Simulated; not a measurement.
The darmstadtium ion Ds14+, 96 electrons, occupied as [Xe] 4f14 5d10 5f14 6s1 6p3 (not the ground configuration).

All-electron calculation, scalar-relativistic Kohn-Sham, PBEsol, spin-polarised, spherical densities, finite nucleus; open shells are filled with parallel spins first (spin-orbit coupling, left out, can overturn this in heavy ions); Fermi nuclear charge, rms radius 6.05 fm (estimated from 0.836 A^(1/3) + 0.57 fm). Program: a radial shooting solver on a logarithmic mesh with Libxc functionals.

Energy parts (eV):
total: -1213737.38
kinetic: 1581456.82
electron-nucleus: -3188979.71
Hartree: 411206.84
exchange-correlation: -17421.34

Orbitals (lengths in bohr, moments of r in powers of bohr; <r^-3> diverges for s and p1/2):
| orbital | occ. | eigenvalue (eV) | <r^-3> | <1/r> |
|---|---|---|---|---|
| 1s up | 1 | -183114.6 | - | 178.4 |
| 1s down | 1 | -183114.1 | - | 178.4 |
| 2s up | 1 | -37137.41 | - | 42.15 |
| 2s down | 1 | -37137.13 | - | 42.15 |
| 2p up | 3 | -28335.39 | 106400 | 30.60 |
| 2p down | 3 | -28335.05 | 106400 | 30.60 |
| 3s up | 1 | -10076.70 | - | 15.09 |
| 3s down | 1 | -10076.43 | - | 15.09 |
| 3p up | 3 | -7721.583 | 27770 | 11.96 |
| 3p down | 3 | -7721.312 | 27770 | 11.96 |
| 3d up | 5 | -6233.272 | 2505 | 10.80 |
| 3d down | 5 | -6233.005 | 2505 | 10.80 |
| 4s up | 1 | -3017.300 | - | 6.608 |
| 4s down | 1 | -3016.902 | - | 6.608 |
| 4p up | 3 | -2254.360 | 7996 | 5.424 |
| 4p down | 3 | -2253.933 | 7997 | 5.425 |
| 4d up | 5 | -1687.720 | 678.7 | 4.860 |
| 4d down | 5 | -1687.264 | 678.8 | 4.860 |
| 4f up | 7 | -1153.358 | 159.1 | 4.505 |
| 4f down | 7 | -1152.930 | 159.2 | 4.505 |
| 5s up | 1 | -943.1646 | - | 3.127 |
| 5s down | 1 | -942.3933 | - | 3.127 |
| 5p up | 3 | -689.7738 | 2263 | 2.575 |
| 5p down | 3 | -688.9661 | 2265 | 2.577 |
| 5d up | 5 | -484.6066 | 169.1 | 2.200 |
| 5d down | 5 | -483.4096 | 170.1 | 2.207 |
| 6s up | 1 | -351.5913 | - | 1.469 |
| 6s down | 0 | -347.0653 | - | 1.480 |
| 5f up | 7 | -294.7126 | 29.21 | 1.790 |
| 5f down | 7 | -292.5362 | 29.75 | 1.805 |
| 6p up | 3 | -275.9440 | 567.1 | 1.212 |
| 6p down | 0 | -270.6479 | 569.8 | 1.214 |

The highest occupied level is 6p up at -275.94 eV. The configuration is held as typed, so some empty levels lie below it. The spin density at the nucleus is 12927 e/bohr^3 (1s -0, 2s 26, 3s 19, 4s 3, 5s 15, 6s 12865).

The run behind this took 0.38 s of wall time on one thread (processor not recorded).
